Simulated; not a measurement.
All-electron atom: neutral meitnerium in [Rn] 5f14 6d7 7s2 (a chosen configuration; the ground configuration is not known).

Calculated with a radial shooting solver on a logarithmic mesh with Libxc functionals: scalar-relativistic Kohn-Sham, BLYP, spin-polarised, spherical densities, point nucleus; open shells are filled with parallel spins first (spin-orbit coupling, left out, can overturn this in heavy ions).

Energy parts (eV):
part                       energy
total                 -1189246.48
kinetic                1561200.48
electron-nucleus      -3159427.16
Hartree                 426692.22
exchange-correlation    -17712.02

Orbitals (lengths in bohr, moments of r in powers of bohr; <r^-3> diverges for s and p1/2):
orbital  occ.  eigenvalue (eV)  <r^-3>      <r^2>       <r^4>      <r>
1s up       1        -179653.1       -  0.0001529   7.249e-08  0.01025
1s down     1        -179653.1       -  0.0001529   7.249e-08  0.01025
2s up       1        -36089.39       -   0.002235   9.006e-06  0.04311
2s down     1        -36089.31       -   0.002235   9.006e-06  0.04311
2p up       3        -27450.73  102100   0.002286  0.00001057  0.04307
2p down     3        -27450.65  102100   0.002286  0.00001057  0.04307
3s up       1        -9587.293       -    0.01452   0.0003205   0.1124
3s down     1        -9587.262       -    0.01452   0.0003205   0.1124
3p up       3        -7277.828   26570    0.01721   0.0004642   0.1216
3p down     3        -7277.796   26570    0.01721   0.0004642   0.1216
3d up       5        -5830.811    2420    0.01464   0.0003716   0.1120
3d down     5        -5830.752    2420    0.01464   0.0003716   0.1120
4s up       1        -2689.861       -    0.06509    0.006035   0.2401
4s down     1        -2689.791       -    0.06509    0.006035   0.2401
4p up       3        -1943.757    7614    0.08174    0.009650   0.2683
4p down     3        -1943.696    7613    0.08174    0.009649   0.2683
4d up       5        -1392.766   651.2    0.08816     0.01175   0.2771
4d down     5        -1392.692   651.2    0.08816     0.01175   0.2771
4f up       7        -869.3161   152.5    0.08042     0.01093   0.2640
4f down     7        -869.2451   152.5    0.08042     0.01092   0.2640
5s up       1        -673.8686       -     0.2542     0.08968   0.4768
5s down     1        -673.6994       -     0.2543     0.08969   0.4769
5p up       3        -428.3480    2124     0.3405      0.1634   0.5509
5p down     3        -428.1989    2123     0.3405      0.1633   0.5509
5d up       5        -230.7207   158.2     0.4429      0.2890   0.6252
5d down     5        -230.5744   158.2     0.4426      0.2884   0.6251
5f up       7         -49.6672   25.21     0.7081      0.8786   0.7771
5f down     7         -49.3565   25.33     0.7025      0.8602   0.7744
6s up       1        -113.1924       -      1.107       1.730   0.9964
6s down     1        -112.5485       -      1.100       1.708   0.9935
6p up       3         -50.8682   384.9      1.787       4.709    1.262
6p down     3         -49.6583   390.9      1.774       4.647    1.257
6d up       5          -6.3071   13.89      4.609       40.68    1.974
6d down     2          -4.8953   13.50      4.953       50.18    2.031
7s up       1          -8.5155       -      8.014       102.2    2.656
7s down     1          -7.4963       -      8.566       119.2    2.739

The highest occupied level is 6d down at -4.895 eV. Summed over all electrons, <r^2> = 82.20 bohr^2, which gives a Langevin (diamagnetic) susceptibility term of -65.1 x 10^-6 cm^3/mol. The density falls to 0.001 e/bohr^3 at r = 4.55 bohr.

The calculation behind this took 0.41 s of wall time on one thread (processor not recorded).
